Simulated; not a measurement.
The protactinium ion Pa5+, 86 electrons, occupied as [Hg] 6p5 7s1 (not the ground configuration).

Method: Dirac Kohn-Sham, PBEsol, spin-unpolarised, spherical densities, finite nucleus; open shells are shared between the two j in proportion to 2j + 1; Fermi nuclear charge, rms radius 5.6995 fm; computed with a radial shooting solver on a logarithmic mesh with Libxc functionals.

Energy parts (eV):
| part | energy |
|---|---|
| total | -742172.19 |
| kinetic | 902431.83 |
| electron-nucleus | -1904439.73 |
| Hartree | 272349.32 |
| exchange-correlation | -12513.61 |

Orbitals (lengths in bohr, moments of r in powers of bohr; <r^-3> diverges for s and p1/2):
| orbital | occ. | eigenvalue (eV) | <r^-3> | <1/r> |
|---|---|---|---|---|
| 1s1/2 | 2 | -112653.3 | - | 120.1 |
| 2s1/2 | 2 | -21003.84 | - | 30.29 |
| 2p1/2 | 2 | -20269.49 | - | 30.27 |
| 2p3/2 | 4 | -16646.52 | 33940 | 22.50 |
| 3s1/2 | 2 | -5327.511 | - | 11.04 |
| 3p1/2 | 2 | -4989.085 | - | 10.95 |
| 3p3/2 | 4 | -4156.906 | 8377 | 8.901 |
| 3d3/2 | 4 | -3610.764 | 1489 | 8.805 |
| 3d5/2 | 6 | -3440.846 | 1153 | 8.385 |
| 4s1/2 | 2 | -1392.129 | - | 4.731 |
| 4p1/2 | 2 | -1239.366 | - | 4.624 |
| 4p3/2 | 4 | -1023.477 | 2195 | 3.916 |
| 4d3/2 | 4 | -777.3554 | 365.0 | 3.735 |
| 4d5/2 | 6 | -737.5064 | 275.2 | 3.588 |
| 4f5/2 | 6 | -414.3290 | 67.32 | 3.317 |
| 4f7/2 | 8 | -404.0494 | 63.09 | 3.261 |
| 5s1/2 | 2 | -353.3523 | - | 2.093 |
| 5p1/2 | 2 | -294.3236 | - | 1.984 |
| 5p3/2 | 4 | -243.6132 | 514.7 | 1.725 |
| 5d3/2 | 4 | -156.4346 | 70.84 | 1.508 |
| 5d5/2 | 6 | -148.8245 | 52.85 | 1.455 |
| 6s1/2 | 2 | -99.4893 | - | 0.9265 |
| 6p1/2 | 1.66667 | -80.9980 | - | 0.8420 |
| 6p3/2 | 3.33333 | -70.6890 | 104.7 | 0.7465 |
| 7s1/2 | 1 | -40.8399 | - | 0.4566 |

The highest occupied level is 7s1/2 at -40.840 eV. Summed over all electrons, <r^2> = 48.82 bohr^2, which gives a Langevin (diamagnetic) susceptibility term of -38.7 x 10^-6 cm^3/mol. The density falls to 0.001 e/bohr^3 at r = 3.95 bohr.

The run behind this took 0.22 s of wall time on one thread (processor not recorded).
